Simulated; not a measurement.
The dubnium ion Db+, configuration [Rn] 5f14 6d2 7s2. All-electron calculation, Dirac Kohn-Sham, Slater X-alpha with alpha = 0.593, spin-unpolarised, spherical densities, finite nucleus; open shells are shared between the two j in proportion to 2j + 1; Fermi nuclear charge, rms radius 5.96 fm (estimated from 0.836 A^(1/3) + 0.57 fm). Program: a radial shooting solver on a logarithmic mesh with Libxc functionals.

Normalised radial functions P(r) = r R(r) (large component), r in bohr:

```
   r/bohr * 5f7/2, o 7s1/2, + 6d3/2 (the largest magnitude, 1.13, reaches the edge; | marks zero, & curves that meet)
0.0007645                             &o
 0.001044                             &o
 0.001438                             &o
 0.001965                             &o
 0.002684                             &o
 0.003667                             &o
  0.00505                             &o
   0.0069                             &o
 0.009426                             &o
  0.01298                             &
  0.01773                            o*+
  0.02423                           o *+
  0.03336                           o * +
  0.04558                            o|* +
  0.06227                             |o *+
  0.08507                             |  &  *
   0.1172                             |&        *
     0.16                          +o |             *
   0.2187                        + o  |             *
   0.3011                           + |o    *
   0.4114                    *        |    &
    0.562      *                      |o      +
   0.7739  *                   o      |+
    1.057       *            +  o     |
    1.444             +  *            |  o
    1.973            +          *     |            o
    2.718                +          * |               o
    3.713                     +       *           o
    5.072                          +  *    o
    6.985                            +*o
    9.542                             &
```

5f7/2: eigenvalue -26.880 eV, 1 radial node at r = 0.342 bohr, <r> = 0.924 bohr, 90 % of the charge inside 1.45 bohr. 7s1/2: eigenvalue -11.947 eV, 6 radial nodes at r = 0.0119, 0.0507, 0.131, 0.284, 0.587, 1.33 bohr, <r> = 2.97 bohr, 90 % of the charge inside 4.31 bohr. 6d3/2: eigenvalue -9.711 eV, 3 radial nodes at r = 0.126, 0.329, 0.803 bohr, <r> = 2.27 bohr, 90 % of the charge inside 3.52 bohr.

Time and hardware: the calculation behind this took 0.26 s of wall time on one thread (processor not recorded).
